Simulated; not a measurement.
Results of a calculation; reference values are marked as such.
Species: the molybdenum ion Mo3+. Configuration: [Kr] 4d3.

Level of theory: scalar-relativistic Kohn-Sham, SCAN, spin-unpolarised, spherical densities, finite nucleus; meta-GGA in the generalised Kohn-Sham scheme; Fermi nuclear charge, rms radius 4.4091 fm (a radial shooting solver on a logarithmic mesh with Libxc functionals).

Energy parts (hartree):
total: -4047.66529
kinetic: 4173.66690
electron-nucleus: -9707.97444
Hartree: 1609.94977
exchange-correlation: -123.30753

Orbitals (lengths in bohr, moments of r in powers of bohr; r(max) is where P^2 peaks; r(90%) holds 90 % of the orbital's charge):
| orbital | occ. | eigenvalue (hartree) | <r> | r(max) | <r^4> | r(90%) |
|---|---|---|---|---|---|---|
| 1s | 2 | -731.2614 | 0.03517 | 0.02287 | 7.223e-06 | 0.0630 |
| 2s | 2 | -104.8134 | 0.1536 | 0.1294 | 0.001334 | 0.237 |
| 2p | 6 | -93.71387 | 0.1340 | 0.1036 | 0.0009592 | 0.218 |
| 3s | 2 | -19.04550 | 0.4277 | 0.3830 | 0.06800 | 0.632 |
| 3p | 6 | -15.37031 | 0.4298 | 0.3769 | 0.07545 | 0.649 |
| 3d | 10 | -9.42419 | 0.4151 | 0.3233 | 0.08338 | 0.663 |
| 4s | 2 | -3.61228 | 1.100 | 0.9889 | 2.799 | 1.60 |
| 4p | 6 | -2.61625 | 1.213 | 1.066 | 4.362 | 1.79 |
| 4d | 3 | -1.19944 | 1.602 | 1.302 | 15.80 | 2.47 |

The highest occupied level is 4d at -32.638 eV. Summed over all electrons, <r^2> = 25.80 bohr^2, which gives a Langevin (diamagnetic) susceptibility term of -20.4 x 10^-6 cm^3/mol. The density falls to 0.001 e/bohr^3 at r = 3.28 bohr. For comparison, the ionisation energy in NIST's Atomic Spectra Database is 40.3 eV (semi-empirical). In exact Kohn-Sham theory the highest level is minus the ionisation energy, but local and semilocal functionals leave it too shallow, through self-interaction and a potential that decays too fast; potentials with the right tail come closer.

Beside tabulated values, note that spin-unpolarised runs miss the spin-polarisation part of the exchange energy of open shells.

Empty levels of this run are not shown, since the potential may be unsettled where no density lies.

The calculation behind this took 0.1 s on one thread (processor not recorded).
